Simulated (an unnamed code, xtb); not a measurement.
# CH4BeSi: which of two isomers lies lower

Structure X: `[BeH][CH]=[SiH2]`, a singlet. Structure Y: `[BeH][CH2][SiH]`, a singlet. Both are isolated molecules in the gas phase, relaxed with BLYP-D3(BJ)/def2-SVP; the shapes shown needn't be the lowest conformers.

X (Å):

```yaml
atoms:
  - { symbol: C, position_ang: [0.5566, -0.2580, -0.5735] }
  - { symbol: Be, position_ang: [-0.6124, 0.6391, -1.3062] }
  - { symbol: Si, position_ang: [0.7771, -0.3131, 1.1444] }
  - { symbol: H, position_ang: [1.2733, -0.8818, -1.1427] }
  - { symbol: H, position_ang: [-0.0911, 0.4604, 2.0830] }
  - { symbol: H, position_ang: [-1.5726, 1.3792, -1.8633] }
  - { symbol: H, position_ang: [1.8245, -1.1132, 1.8545] }
```

Y (Å):

```
atom    x (Å)    y (Å)   z (Å)
   C   0.8257  -0.3259  2.3787
  Be  -0.7519  -0.9057  2.3653
  Si   1.5898  -0.1839  0.6481
   H  -1.9881  -1.3995  2.3541
   H   1.2921  -1.1446  2.9833
   H   0.8577   0.6321  2.9426
   H   1.6838  -1.7196  0.4244
```

Energies in hartree; the thermal terms are from BLYP-D3(BJ)/def2-SVP harmonic frequencies (ideal gas, rigid rotor, one conformer each, 298.15 K, 1 atm) and include the zero-point energy:

```
                                X           Y
E, CCSD(T)/def2-TZVPP  −344.142367  −344.134117
    zero-point energy     0.038182     0.039217
         H(298 K) − E     0.044077     0.045260
         G(298 K) − E     0.011813     0.012411
```

Question: Work out ΔE, ΔE₀, ΔH and ΔG for X → Y in kcal/mol (1 Eh = 627.51 kcal/mol) and the equilibrium ratio [Y]/[X].

Answer: 1. ΔE = −344.134117 − (−344.142367) = +0.008250 Eh = +5.18 kcal/mol.
2. ΔE₀ = ΔE + ΔZPE = +0.008250 + (+0.001035) Eh = +5.83 kcal/mol.
3. ΔH = ΔE + (+0.001183) Eh = +5.92 kcal/mol.
4. ΔG = ΔE + (+0.000598) Eh = +5.55 kcal/mol, so ΔS = (ΔH − ΔG)/T = +5.2 J/(mol K).
5. kT = 0.9442 mEh, so K = [Y]/[X] = exp(−ΔG/kT) = exp(−9.37) ≈ 8.5 × 10^−5.

Structure X is favoured at this temperature. An error of 1 kcal/mol in ΔG would change K by a factor of 5.4. HF/STO-3G gave ΔE the other sign. Mirror images and further conformers aren't counted.

As drawn, Y has 1 C–Si, 1 C–H in place of 1 C=Si, 1 Si–H.

Other levels gave ΔE = +12.4 (GFN2-xTB); −19.3 (HF/STO-3G, GFN2-xTB geometries); +7.8 (r2SCAN-D4/def2-SVP, GFN2-xTB geometries); +6.3 (BLYP-D3(BJ)/def2-SVP); +3.2 (HF/def2-TZVPP); +7.5 (MP2/def2-TZVPP) kcal/mol. The correlated steps freeze 6 core orbitals; the last core shell of Be is correlated, in a basis made for valence electrons. Programs: unnamed code, xtb 6.7.1.

Wall time of the runs with 7 atoms in the input: unnamed code (10 runs), 0.27 to 60 s each. They ran on one thread of Intel Xeon at 2.5 GHz (Skylake/Cascade Lake). Each time covers all that its run computed. The hosts were shared with other jobs. The unnamed code was a development build.
